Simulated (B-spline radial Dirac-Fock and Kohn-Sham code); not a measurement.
**Atomic lawrencium: differential elastic cross section for electrons at 165 eV**

These are calculated numbers from a radial atomic solver; the model is relativistic (Dirac) partial waves in the static field of the Dirac-Fock atom with Furness-McCarthy exchange, without polarisation or absorption potentials. Below a few hundred eV the neglected polarisation potential matters, most of all at small angles.

Input of the calculation (task.json; shells as n, l, electrons):

```json
{"items": [{
  "Z": 103,
  "q": 0,
  "cfg": [[1, 0, 2], [2, 0, 2], [2, 1, 6], [3, 0, 2], [3, 1, 6], [3, 2, 10], [4, 0, 2], [4, 1, 6], [4, 2, 10], [4, 3, 14], [5, 0, 2], [5, 1, 6], [5, 2, 10], [5, 3, 14], [6, 0, 2], [6, 1, 6], [7, 0, 2], [7, 1, 1]],
  "A": 266,
  "rrms": 5.9465,
  "do": "elastic",
  "energies": [[165.0, 0]],
  "theta": [0, 0.5, 1, 2, 4, 8, 12, 16, 24, 32, 45, 60, 75, 90, 105, 120, 135, 150, 165, 180]
}]}
```

Command: `python xray2_run.py task.json out`

```csv
θ (°),dσ/dΩ (a₀²/sr),Sherman function
0,237,0.000
0.5,236,0.000
1,233,0.000
2,221,0.001
4,180,0.002
8,87.8,0.004
12,33.0,0.005
16,11.2,-0.009
24,1.61,-0.192
32,0.974,-0.114
45,1.35,0.251
60,0.434,0.531
75,0.441,-0.481
90,1.45,-0.204
105,0.522,-0.118
120,0.448,0.272
135,0.847,0.130
150,0.0985,-0.374
165,2.96,-0.039
180,6.08,0.000
```

The total elastic cross section is 26.7 a₀², the first transport cross section 10.8 a₀² and the second, weighted with (3/2) sin²θ, 10.2 a₀². The mean deflection is ⟨1 − cos θ⟩ = 0.404, and 20 % of the collisions scatter beyond 90°.

On this grid of angles the cross section has minima near 32°, 60°, 120°, 150°, from interference among the few low partial waves with large phase shifts.

Phase shifts modulo π (rad) for κ = −1 to −5: -0.206, 0.260, 0.643, 0.493, -0.850.
